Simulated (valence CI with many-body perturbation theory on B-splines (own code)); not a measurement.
# Sensitivity of CI+MBPT for Ac²⁶⁺

Computed by relativistic CI+MBPT: three valence electrons over a frozen Dirac-Fock core [Kr] 4d10 4f14, radial functions for each j: 6 s, 6 p, 5 d, 3 f, 1 g, with the one-electron correlation potential Σ1 (screened to all orders), the two-electron term Σ2, the three-electron term Σ3, Breit, model QED; selected single and double excitations, second order for the rest, scaled by the run's own slope (own B-spline code, finite nucleus).

The last digits are not significant, and no measured levels were compared; by estimate large intervals hold to a few tenths of a per cent, small ones and those within an open d or f shell to about a per cent. The list stops below the first excitations out of the core.

The reference run has the lowest level (5s^2 5p1/2) J=1/2 and an ionisation energy of 802.225 eV. Its largest variational space holds 1767 state functions.

Levels are named by their leading jj configuration (3d3/2^4 stands for four electrons in 3d with j = 3/2), which in mixed levels can hold well under half, so a name can repeat and another be missing. Letters in brackets count levels of one name in rising energy.

Changed runs:
A. correlating orbitals by l 3 3 3 2 1 → 5 5 3 4 1
B. highest l in the core sums 6 → 7
C. natural orbitals for correlation on → off; scale of Σ1 1 → 1.1
D. start configuration 5s2 5p1 → 5s2 6p1 (bad on purpose)

Excitation energies of the reference run in cm⁻¹, and shifts in cm⁻¹:

```csv
Level,Reference,A,B,C
(5s^2 5p3/2) J=3/2,452236,+20,-49,+475
(5s 5p1/2^2) J=1/2,487444,+12,+111,+28
(5s 5p1/2 5p3/2) J=3/2 [a],879942,+33,+60,+252
(5s 5p1/2 5p3/2) J=5/2,918779,+33,+59,+426
(5s 5p1/2 5p3/2) J=3/2 [b],970156,+32,+58,+574
(5s 5p1/2 5p3/2) J=1/2,978101,+32,+64,+581
Ionisation energy (eV),802.225,+0.007,-0.038,+0.262
```

Run D: It gave no result: the start configuration must fill the lowest shells above the core. The program said: "6p is not the lowest shell of its kind above the core".

Timing: 4 of the runs behind this took 76 to 88 s of wall time each, on one thread of Arm Neoverse V1. The hosts were shared with other jobs, which can slow a run.
